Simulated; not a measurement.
Nudged elastic band run: H4O3Si

input.yaml

```yaml
crystal:
  periodic: [false, false, false]
  atoms:
    - { symbol: Si, position_ang: [-0.040895, -0.118069, 0.40395] }
    - { symbol: H, position_ang: [0.103336, 0.115167, 1.859306] }
    - { symbol: O, position_ang: [1.387679, -0.652248, -0.24981] }
    - { symbol: H, position_ang: [2.187773, -0.179688, -0.00413] }
    - { symbol: O, position_ang: [-0.564535, 1.324416, -0.19904] }
    - { symbol: H, position_ang: [-0.945263, 1.295029, -1.082496] }
    - { symbol: O, position_ang: [-1.138234, -1.28565, 0.005508] }
    - { symbol: H, position_ang: [-0.76016, -2.147459, -0.193988] }
basis:
  gaussian: { orbitals: def2-SVP }
hamiltonian:
  xc: pbe0
  dispersion: d4
neb:
  order_check: false
  images: 7
  f_tol: 0.2
  max_iterations: 60
  final_atoms:
    - { symbol: Si, position_ang: [-0.92247714, 0.05250073, 0.65029491] }
    - { symbol: H, position_ang: [1.6628279, -0.25685754, 1.5391422] }
    - { symbol: O, position_ang: [1.32655284, 0.07404247, 0.69618694] }
    - { symbol: H, position_ang: [1.31542654, -0.69137082, 0.0940137] }
    - { symbol: O, position_ang: [-0.9716729, 1.33092181, -0.42021887] }
    - { symbol: H, position_ang: [-0.69762453, 1.12430875, -1.32298076] }
    - { symbol: O, position_ang: [-0.57323661, -1.21030437, -0.48210371] }
    - { symbol: H, position_ang: [-0.9100951, -2.07174303, -0.21503442] }
  initial_path:
    images:
      - { positions_ang: [[-0.040895, -0.118069, 0.40395], [0.103336, 0.115167, 1.859306], [1.387679, -0.652248, -0.24981], [2.187773, -0.179688, -0.00413], [-0.564535, 1.324416, -0.19904], [-0.945263, 1.295029, -1.082496], [-1.138234, -1.28565, 0.005508], [-0.76016, -2.147459, -0.193988]] }
      - { positions_ang: [[-0.03042241, -0.08784492, 0.30517984], [0.27920347, 0.07106548, 1.75915219], [1.49377661, -0.49259665, -0.05902759], [2.17456309, -0.37439041, 0.08719993], [-0.61854217, 1.34234429, -0.27607969], [-1.14177669, 1.26462464, -1.00317691], [-1.04621243, -1.29991666, -0.15437281], [-0.88088848, -2.07178778, -0.11957496]] }
      - { positions_ang: [[-0.01994981, -0.05762084, 0.20640968], [0.45507094, 0.02696396, 1.65899837], [1.59987423, -0.3329453, 0.13175483], [2.16135317, -0.56909282, 0.17852985], [-0.67254933, 1.36027258, -0.35311938], [-1.33829038, 1.23422029, -0.92385782], [-0.95419086, -1.31418332, -0.31425363], [-1.00161696, -1.99611655, -0.04516191]] }
      - { positions_ang: [[-0.00947722, -0.02739676, 0.10763952], [0.63093842, -0.01713756, 1.55884456], [1.70597184, -0.17329395, 0.32253724], [2.14814326, -0.76379523, 0.26985978], [-0.7265565, 1.37820087, -0.43015907], [-1.53480407, 1.20381593, -0.84453873], [-0.86216929, -1.32844998, -0.47413444], [-1.12234544, -1.92044533, 0.02925113]] }
      - { positions_ang: [[0.00099537, 0.00282732, 0.00886937], [0.80680589, -0.06123908, 1.45869075], [1.81206946, -0.0136426, 0.51331965], [2.13493335, -0.95849764, 0.3611897], [-0.78056367, 1.39612916, -0.50719875], [-1.73131776, 1.17341157, -0.76521964], [-0.77014772, -1.34271664, -0.63401525], [-1.24307391, -1.8447741, 0.10366417]] }
      - { positions_ang: [[-0.22987275, 0.01524567, 0.16922575], [1.02081139, -0.11014369, 1.47880361], [1.6906903, 0.00827867, 0.55903648], [1.93005665, -0.89171593, 0.2943957], [-0.82834098, 1.37982732, -0.48545378], [-1.47289445, 1.16113587, -0.90465992], [-0.72091995, -1.30961357, -0.59603736], [-1.15982921, -1.90151633, 0.02398953]] }
      - { positions_ang: [[-0.46074088, 0.02766402, 0.32958214], [1.23481689, -0.15904831, 1.49891647], [1.56931115, 0.03019993, 0.6047533], [1.72517994, -0.82493423, 0.2276017], [-0.87611828, 1.36352549, -0.46370881], [-1.21447114, 1.14886016, -1.0441002], [-0.67169217, -1.27651051, -0.55805948], [-1.07658451, -1.95825856, -0.05568512]] }
      - { positions_ang: [[-0.69160901, 0.04008237, 0.48993853], [1.44882239, -0.20795293, 1.51902934], [1.447932, 0.0521212, 0.65047012], [1.52030324, -0.75815252, 0.1608077], [-0.92389559, 1.34722365, -0.44196384], [-0.95604784, 1.13658446, -1.18354048], [-0.62246439, -1.24340744, -0.52008159], [-0.9933398, -2.0150008, -0.13535977]] }
      - { positions_ang: [[-0.92247714, 0.05250073, 0.65029491], [1.6628279, -0.25685754, 1.5391422], [1.32655284, 0.07404247, 0.69618694], [1.31542654, -0.69137082, 0.0940137], [-0.9716729, 1.33092181, -0.42021887], [-0.69762453, 1.12430875, -1.32298076], [-0.57323661, -1.21030437, -0.48210371], [-0.9100951, -2.07174303, -0.21503442]] }
```

Launched with:

```bash
$ dft run input.yaml --threads 1 --pin off --max-ram 2048MiB --backend cpu --events-out ev --progress --plain --runs-dir out
```

Output, in part (warnings, iteration lines, the closing report on the highest movable image, with atoms numbered from 0):

```
NEB end point (image 0): max|allowed force component| = 2.648e-2 eV/Å (the criterion of neb.relax_end_points is 4.000e-2)
NEB end point (image 8): max|allowed force component| = 7.027e-3 eV/Å (the criterion of neb.relax_end_points is 4.000e-2)
NEB iter   1: max|band force component| = 7.056e1 eV/Å  barrier→ = 12.5175 eV  barrier← = 10.3891 eV  Δτ_max = 0.2000 Å  (212 SCF iters)
NEB iter   2: max|band force component| = 1.290e1 eV/Å  barrier→ = 3.5214 eV  barrier← = 1.3930 eV  Δτ_max = 0.2000 Å  (198 SCF iters)
NEB iter   3: max|band force component| = 7.318e0 eV/Å  barrier→ = 3.2614 eV  barrier← = 1.1331 eV  Δτ_max = 0.1773 Å  (190 SCF iters)
NEB iter   4: max|band force component| = 1.894e0 eV/Å  barrier→ = 3.1095 eV  barrier← = 0.9811 eV  Δτ_max = 0.1943 Å  (185 SCF iters)
NEB iter   5: max|band force component| = 1.074e0 eV/Å  barrier→ = 2.8759 eV  barrier← = 0.7475 eV  Δτ_max = 0.1867 Å  (181 SCF iters)
NEB iter   6: max|band force component| = 3.667e0 eV/Å  barrier→ = 3.0169 eV  barrier← = 0.8885 eV  Δτ_max = 0.0970 Å  (191 SCF iters)
NEB iter   7: max|band force component| = 3.221e0 eV/Å  barrier→ = 2.9028 eV  barrier← = 0.7745 eV  Δτ_max = 0.0489 Å  (179 SCF iters)
NEB iter   8: max|band force component| = 1.600e0 eV/Å  barrier→ = 2.8838 eV  barrier← = 0.7554 eV  CI = image 5  Δτ_max = 0.0979 Å  (168 SCF iters)
NEB iter   9: max|band force component| = 1.658e0 eV/Å  barrier→ = 3.1374 eV  barrier← = 1.0091 eV  CI = image 5  Δτ_max = 0.1931 Å  (181 SCF iters)
NEB iter  10: max|band force component| = 1.541e0 eV/Å  barrier→ = 3.2616 eV  barrier← = 1.1332 eV  CI = image 5  Δτ_max = 0.2000 Å  (187 SCF iters)
NEB iter  11: max|band force component| = 1.437e0 eV/Å  barrier→ = 3.2954 eV  barrier← = 1.1671 eV  CI = image 5  Δτ_max = 0.1940 Å  (195 SCF iters)
NEB iter  12: max|band force component| = 1.364e0 eV/Å  barrier→ = 3.3061 eV  barrier← = 1.1778 eV  CI = image 5  Δτ_max = 0.1982 Å  (179 SCF iters)
NEB iter  13: max|band force component| = 2.803e0 eV/Å  barrier→ = 3.4937 eV  barrier← = 1.3654 eV  CI = image 5  Δτ_max = 0.1006 Å  (177 SCF iters)
NEB iter  14: max|band force component| = 1.026e0 eV/Å  barrier→ = 3.3847 eV  barrier← = 1.2563 eV  CI = image 5  Δτ_max = 0.1974 Å  (171 SCF iters)
NEB iter  15: max|band force component| = 1.041e0 eV/Å  barrier→ = 3.3644 eV  barrier← = 1.2360 eV  CI = image 5  Δτ_max = 0.1944 Å  (194 SCF iters)
NEB iter  16: max|band force component| = 1.143e0 eV/Å  barrier→ = 3.3504 eV  barrier← = 1.2220 eV  CI = image 5  Δτ_max = 0.1997 Å  (186 SCF iters)
NEB iter  17: max|band force component| = 1.379e0 eV/Å  barrier→ = 3.3492 eV  barrier← = 1.2209 eV  CI = image 5  Δτ_max = 0.2000 Å  (175 SCF iters)
NEB iter  18: max|band force component| = 9.799e-1 eV/Å  barrier→ = 3.3486 eV  barrier← = 1.2203 eV  CI = image 5  Δτ_max = 0.1897 Å  (174 SCF iters)
NEB iter  19: max|band force component| = 9.331e-1 eV/Å  barrier→ = 3.3481 eV  barrier← = 1.2198 eV  CI = image 5  Δτ_max = 0.1901 Å  (172 SCF iters)
NEB iter  20: max|band force component| = 9.293e-1 eV/Å  barrier→ = 3.3481 eV  barrier← = 1.2198 eV  CI = image 5  Δτ_max = 0.0983 Å  (172 SCF iters)
NEB iter  21: max|band force component| = 4.789e-1 eV/Å  barrier→ = 3.3481 eV  barrier← = 1.2197 eV  CI = image 5  Δτ_max = 0.1214 Å  (167 SCF iters)
NEB iter  22: max|band force component| = 3.186e-1 eV/Å  barrier→ = 3.3480 eV  barrier← = 1.2197 eV  CI = image 5  Δτ_max = 0.1961 Å  (168 SCF iters)
NEB iter  23: max|band force component| = 3.792e-1 eV/Å  barrier→ = 3.3480 eV  barrier← = 1.2197 eV  CI = image 5  Δτ_max = 0.0990 Å  (170 SCF iters)
NEB iter  24: max|band force component| = 2.943e-1 eV/Å  barrier→ = 3.3480 eV  barrier← = 1.2197 eV  CI = image 5  Δτ_max = 0.0996 Å  (152 SCF iters)
NEB iter  25: max|band force component| = 2.971e-1 eV/Å  barrier→ = 3.3480 eV  barrier← = 1.2197 eV  CI = image 5  Δτ_max = 0.0501 Å  (153 SCF iters)
NEB iter  26: max|band force component| = 1.007e-1 eV/Å  barrier→ = 3.3480 eV  barrier← = 1.2197 eV  CI = image 5  Δτ_max = 0.0000 Å  (316 SCF iters)
Total energy: -14067.06859851 eV, -516.9552359938 hartree
Atom 0 at    -0.350595     0.002541     0.536735 Å, force     0.000369     0.000206    -0.000178 eV/Å
Atom 1 at     0.942524    -0.071681     1.501561 Å, force     0.000372     0.000048    -0.000195 eV/Å
Atom 2 at     1.521729     0.043931     0.336900 Å, force    -0.000842    -0.000352     0.000518 eV/Å
Atom 3 at     1.852520    -0.830786     0.071709 Å, force     0.000202     0.000068    -0.000235 eV/Å
Atom 4 at    -0.886304     1.350092    -0.257235 Å, force    -0.000307     0.000560     0.000143 eV/Å
Atom 5 at    -1.055878     1.230002    -1.200063 Å, force     0.000111    -0.000313    -0.000130 eV/Å
Atom 6 at    -0.735887    -1.295323    -0.453961 Å, force     0.000326    -0.000234     0.000387 eV/Å
Atom 7 at    -1.058407    -2.077278     0.003653 Å, force    -0.000232     0.000018    -0.000310 eV/Å
Dipole moment:     0.036839    -0.595119    -0.103212 e Å
```

It converged. The threshold of 0.2 eV/Å is loose, so the images may lie well off the minimum-energy path. The profile has 2 maxima (images 1, 5) with wells between them (image 3): this band takes more than one step, which may be the mechanism or a detour left from its start path. Neighbouring images differ by up to 3.3 eV, so the band resolves the path poorly. The order of the point at the top wasn't checked. The orbitals stay closed-shell, which can raise the energy where a bond breaks towards radicals; this wasn't checked here.

Final band (atoms are numbered from 1 in the order of the input):

| image | path coordinate (Å) | energy (eV) | Si1–H2 (Å) | Si1–O3 (Å) | H2–O3 (Å) |
| --- | --- | --- | --- | --- | --- |
| 0 | 0.00 | 0.00 | 1.48 | 1.66 | 2.59 |
| 1 | 1.38 | 0.05 | 1.48 | 1.65 | 2.62 |
| 2 | 2.75 | 0.02 | 1.48 | 1.66 | 2.58 |
| 3 | 4.13 | 0.00 | 1.48 | 1.66 | 2.57 |
| 4 | 5.50 | 0.03 | 1.48 | 1.65 | 2.57 |
| 5 | 6.87 | 3.35 | 1.62 | 1.88 | 1.31 |
| 6 | 7.35 | 2.45 | 2.05 | 2.15 | 0.99 |
| 7 | 7.82 | 2.18 | 2.54 | 2.24 | 0.97 |
| 8 | 8.30 | 2.13 | 2.75 | 2.25 | 0.97 |

Run time: 6.2 min on 1 thread of Arm Neoverse V2, on a shared host, peak memory 0.15 GiB.
